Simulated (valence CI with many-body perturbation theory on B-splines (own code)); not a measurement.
Results of a calculation; reference values are marked as such.
Bk LXVII: what each term of the Hamiltonian does

Level of theory: valence CI with perturbative core correlation (CI+MBPT): three valence electrons over a frozen Dirac-Fock core [Ar] 3d10, radial functions for each j: 11 s, 11 p, 9 d, 7 f, 5 g, 2 h, 1 i, with the one-electron correlation potential Σ1 (screened to all orders), the two-electron term Σ2, the three-electron term Σ3, Breit, model QED; selected single and double excitations, second order for the rest (own B-spline code, finite nucleus).

No measured spectrum was set against this ion. As an estimate, large intervals hold to a few tenths of a per cent, small ones and those within an open d or f shell to about a per cent.

Each rung adds one term. CI alone is the Dirac-Coulomb CI over the frozen core; QED comes last and gives the full result, which names the levels. Energies are above (4s^2 4p1/2) J=1/2 on the same rung, in × 10³ cm⁻¹.

Levels are named by their leading jj configuration (3d3/2^4 stands for four electrons in 3d with j = 3/2), which in mixed levels can hold well under half, so a name can repeat and another be missing. Letters in brackets count levels of one name in rising energy.

```
                     Level  CI alone    + Σ1    + Σ2    + Σ3  + Breit    Full
        (4s 4p1/2^2) J=1/2    1322.3  1320.5  1320.1  1320.2   1347.2  1317.3
        (4s^2 4p3/2) J=3/2    3437.5  3442.1  3444.1  3444.1   3407.5  3408.8
(4s 4p1/2 4p3/2) J=3/2 [a]    4583.4  4586.2  4592.7  4592.9   4582.8  4554.3
    (4s 4p1/2 4p3/2) J=5/2    4693.4  4696.3  4700.0  4700.1   4688.1  4659.7
(4s 4p1/2 4p3/2) J=3/2 [b]    4833.8  4836.6  4835.7  4835.7   4823.7  4796.1
    (4s 4p1/2 4p3/2) J=1/2    4857.4  4860.3  4855.8  4855.9   4845.8  4817.3
        (4s^2 4d3/2) J=3/2    5460.8  5462.3  5455.7  5455.7   5415.9  5408.2
        (4s^2 4d5/2) J=5/2    6128.7  6131.9  6127.3  6127.4   6075.0  6069.7
     (4p1/2^2 4p3/2) J=3/2    6148.6  6149.7  6147.2  6147.3   6161.8  6104.8
(4s 4p1/2 4d3/2) J=3/2 [a]    6498.7  6498.4  6503.0  6503.2   6489.4  6452.6
    (4s 4p1/2 4d3/2) J=5/2    6603.3  6602.9  6605.2  6605.4   6589.5  6553.1
    (4s 4p1/2 4d3/2) J=1/2    6763.5  6763.2  6757.5  6757.6   6743.7  6707.2
(4s 4p1/2 4d3/2) J=3/2 [b]    6794.3  6794.0  6788.0  6788.0   6774.1  6737.1
(4s 4p1/2 4d5/2) J=5/2 [a]    7289.5  7290.9  7290.9  7291.1   7265.2  7230.4
    (4s 4p1/2 4d5/2) J=7/2    7374.3  7375.8  7374.0  7374.2   7345.7  7311.1
(4s 4p1/2 4d5/2) J=5/2 [b]    7443.8  7445.3  7442.4  7442.4   7415.7  7380.8
    (4s 4p1/2 4d5/2) J=3/2    7463.5  7464.9  7459.7  7459.8   7435.1  7399.7
     (4p1/2^2 4d3/2) J=3/2    8021.0  8019.0  8017.0  8017.1   8029.9  7963.7
        (4s 4p3/2^2) J=5/2    8082.0  8089.5  8095.6  8095.7   8048.0  8020.9
        (4s^2 4f5/2) J=5/2    8166.8  8169.4  8165.2  8165.0   8106.4  8099.4
        (4s 4p3/2^2) J=1/2    8285.3  8292.8  8294.1  8294.1   8248.0  8220.9
        (4s 4p3/2^2) J=3/2    8327.5  8335.0  8331.6  8331.7   8284.6  8257.5
        (4s^2 4f7/2) J=7/2    8390.5  8394.3  8389.7  8389.4   8323.4  8316.9
     (4p1/2^2 4d5/2) J=5/2    8794.7  8794.5  8788.6  8788.8   8788.4  8724.3
(4s 4p1/2 4f5/2) J=5/2 [a]    9318.5  9319.3  9319.2  9319.0   9286.9  9250.3
    (4s 4p1/2 4f5/2) J=7/2    9406.6  9407.5  9404.9  9404.7   9370.6  9334.0
(4s 4p1/2 4f5/2) J=5/2 [b]    9459.2  9460.1  9457.0  9456.5   9424.2  9387.7
    (4s 4p1/2 4f5/2) J=3/2    9465.0  9465.8  9461.6  9461.5   9430.2  9393.6
     (4p1/2 4p3/2^2) J=3/2    9537.0  9542.7  9540.8  9541.0   9519.7  9463.1
     (4p1/2 4p3/2^2) J=5/2    9550.6  9556.3  9557.4  9557.5   9533.1  9477.8
(4s 4p1/2 4f7/2) J=7/2 [a]    9559.1  9561.2  9561.4  9561.0   9521.5  9485.7
```

(1) How does the ionisation energy move along the ladder, and which term matters most?

## Answers

(1) CI alone 5044.7, + Σ1 5047.1, + Σ2 5047.2, + Σ3 5047.2, + Breit 5038.1, + QED 5037.5 eV. The largest step is Breit, -9.1 eV. NIST lists 5040 ± 40 eV (theoretical).

The run behind this took 2.1 min of wall time on one thread of Arm Neoverse V1. The host was shared, so the time is rough.
